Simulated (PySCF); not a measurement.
Numbering as in the mapped SMILES `[CH3:1][C:2](=[S:3])[S:4](=[O:5])(=[O:6])[OH:7]` (H(Xn): hydrogen on atom n).

Geometry: GFN2-xTB; GIAO absolute shieldings from PySCF, gas phase, non-relativistic, averaged over equivalent atoms.

At PBE0/MINI (47 basis functions, 3.7 s wall time on 1 thread of an Arm Neoverse V1, shared host):
```
atoms  σ (ppm)
   C2      7.3
   C1    182.7
   S3   -483.2
   S4    586.1
O5/O6    179.6
   O7    224.8
H(C1)    26.86
H(O7)    28.07
```

What do these become at PBE0/pcSseg-1?

## Answers


| atoms | σ at PBE0/pcSseg-1 | change |
| --- | --- | --- |
| C2 | -64.9 | -72.2 |
| C1 | 147.9 | -34.8 |
| S3 | -574.8 | -91.6 |
| S4 | 207.1 | -379.0 |
| O5/O6 | 127.5 | -52.1 |
| O7 | 136.7 | -88.1 |
| H(C1) | 28.10 | +1.24 |
| H(O7) | 27.17 | -0.90 |

The largest change is at S4 (sulfonyl sulfur). Cost: 153 basis functions, 21 s wall time on 1 thread of an Arm Neoverse V1, shared host.
